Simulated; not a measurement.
Species: Mo I. Configuration: [Kr] 4d4.5 5s1 5p0.5 (fractional occupations, a model configuration). All-electron calculation, Dirac Kohn-Sham, Wu-Cohen GGA, spin-unpolarised, spherical densities, point nucleus; open shells fill j = l - 1/2 first. Program: a radial shooting solver on a logarithmic mesh with Libxc functionals.

Normalised radial functions P(r) = r R(r) (large component), r in bohr:

| r | 4s1/2 | 4p3/2 | 4d3/2 |
|---|---|---|---|
| 0.001197 | 0.0406 | 0.0005 | 0.0000 |
| 0.001393 | 0.0465 | 0.0007 | 0.0000 |
| 0.001622 | 0.0532 | 0.0009 | 0.0000 |
| 0.001888 | 0.0607 | 0.0012 | 0.0000 |
| 0.002198 | 0.0692 | 0.0016 | 0.0000 |
| 0.002559 | 0.0787 | 0.0022 | 0.0000 |
| 0.002979 | 0.0892 | 0.0029 | 0.0000 |
| 0.003468 | 0.1009 | 0.0039 | 0.0000 |
| 0.004037 | 0.1136 | 0.0051 | 0.0000 |
| 0.0047 | 0.1274 | 0.0069 | 0.0001 |
| 0.005471 | 0.1420 | 0.0091 | 0.0001 |
| 0.00637 | 0.1574 | 0.0121 | 0.0001 |
| 0.007415 | 0.1730 | 0.0159 | 0.0002 |
| 0.008633 | 0.1885 | 0.0210 | 0.0003 |
| 0.01005 | 0.2032 | 0.0275 | 0.0005 |
| 0.0117 | 0.2159 | 0.0358 | 0.0007 |
| 0.01362 | 0.2257 | 0.0465 | 0.0011 |
| 0.01586 | 0.2309 | 0.0598 | 0.0017 |
| 0.01846 | 0.2297 | 0.0765 | 0.0025 |
| 0.02149 | 0.2201 | 0.0968 | 0.0038 |
| 0.02502 | 0.2000 | 0.1212 | 0.0056 |
| 0.02912 | 0.1674 | 0.1498 | 0.0083 |
| 0.0339 | 0.1206 | 0.1824 | 0.0122 |
| 0.03947 | 0.0591 | 0.2181 | 0.0178 |
| 0.04595 | -0.0162 | 0.2552 | 0.0256 |
| 0.05349 | -0.1021 | 0.2908 | 0.0364 |
| 0.06227 | -0.1926 | 0.3207 | 0.0510 |
| 0.0725 | -0.2784 | 0.3392 | 0.0704 |
| 0.0844 | -0.3468 | 0.3397 | 0.0954 |
| 0.09825 | -0.3832 | 0.3148 | 0.1266 |
| 0.1144 | -0.3728 | 0.2580 | 0.1638 |
| 0.1332 | -0.3046 | 0.1657 | 0.2062 |
| 0.155 | -0.1752 | 0.0393 | 0.2512 |
| 0.1805 | 0.0063 | -0.1125 | 0.2948 |
| 0.2101 | 0.2157 | -0.2725 | 0.3309 |
| 0.2446 | 0.4149 | -0.4153 | 0.3520 |
| 0.2847 | 0.5571 | -0.5108 | 0.3500 |
| 0.3315 | 0.5976 | -0.5301 | 0.3171 |
| 0.3859 | 0.5068 | -0.4531 | 0.2482 |
| 0.4492 | 0.2829 | -0.2764 | 0.1421 |
| 0.523 | -0.0439 | -0.0170 | 0.0033 |
| 0.6088 | -0.4146 | 0.2884 | -0.1587 |
| 0.7088 | -0.7557 | 0.5896 | -0.3291 |
| 0.8251 | -0.9995 | 0.8350 | -0.4903 |
| 0.9606 | -1.1030 | 0.9833 | -0.6244 |
| 1.118 | -1.0594 | 1.0142 | -0.7161 |
| 1.302 | -0.9004 | 0.9358 | -0.7573 |
| 1.516 | -0.6814 | 0.7799 | -0.7489 |
| 1.764 | -0.4593 | 0.5892 | -0.6988 |
| 2.054 | -0.2746 | 0.4031 | -0.6191 |
| 2.391 | -0.1445 | 0.2488 | -0.5229 |
| 2.784 | -0.0662 | 0.1375 | -0.4217 |
| 3.241 | -0.0260 | 0.0673 | -0.3244 |
| 3.773 | -0.0085 | 0.0288 | -0.2367 |
| 4.392 | -0.0023 | 0.0105 | -0.1621 |
| 5.113 | -0.0005 | 0.0032 | -0.1031 |
| 5.952 | -0.0001 | 0.0008 | -0.0605 |
| 6.929 | 0.0000 | 0.0002 | -0.0327 |
| 8.067 | 0.0000 | 0.0000 | -0.0160 |
| 9.391 | 0.0000 | 0.0000 | -0.0070 |
| 10.93 | 0.0000 | 0.0000 | -0.0026 |
| 12.73 | 0.0000 | 0.0000 | -0.0008 |
| 14.82 | 0.0000 | 0.0000 | -0.0002 |
| 17.25 | 0.0000 | 0.0000 | 0.0000 |

4s1/2: eigenvalue -66.150 eV, 3 radial nodes at r = 0.0446, 0.180, 0.513 bohr, <r> = 1.11 bohr, 90 % of the charge inside 1.61 bohr. 4p3/2: eigenvalue -39.454 eV, 2 radial nodes at r = 0.162, 0.528 bohr, <r> = 1.24 bohr, 90 % of the charge inside 1.85 bohr. 4d3/2: eigenvalue -5.341 eV, 1 radial node at r = 0.525 bohr, <r> = 1.90 bohr, 90 % of the charge inside 3.12 bohr.

The calculation behind this took 0.18 s (wall time) on one thread (processor not recorded).
